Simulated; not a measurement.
Task: All-electron atom: the californium ion Cf88+ in [Ne]. All-electron calculation, scalar-relativistic Kohn-Sham, r2SCAN, spin-polarised, spherical densities, finite nucleus; meta-GGA in the generalised Kohn-Sham scheme; Fermi nuclear charge, rms radius 5.84 fm (estimated from 0.836 A^(1/3) + 0.57 fm). Program: a radial shooting solver on a logarithmic mesh with Libxc functionals. Some entries of the table are withheld. Estimate them.

orbital,occ.,eigenvalue (hartree),<1/r> (bohr^-1),<r^2> (bohr^2)
1s,2,-5336.490,(1),(2)
2s,2,-1289.422,33.05,0.003139
2p,6,-1109.659,(3),0.002875

Result: 
(1) 1s <1/r> (bohr^-1): 138.1
(2) 1s <r^2> (bohr^2): 0.0002175
(3) 2p <1/r> (bohr^-1): 26.59

Timing: the calculation behind this took 0.07 s on one thread (processor not recorded).
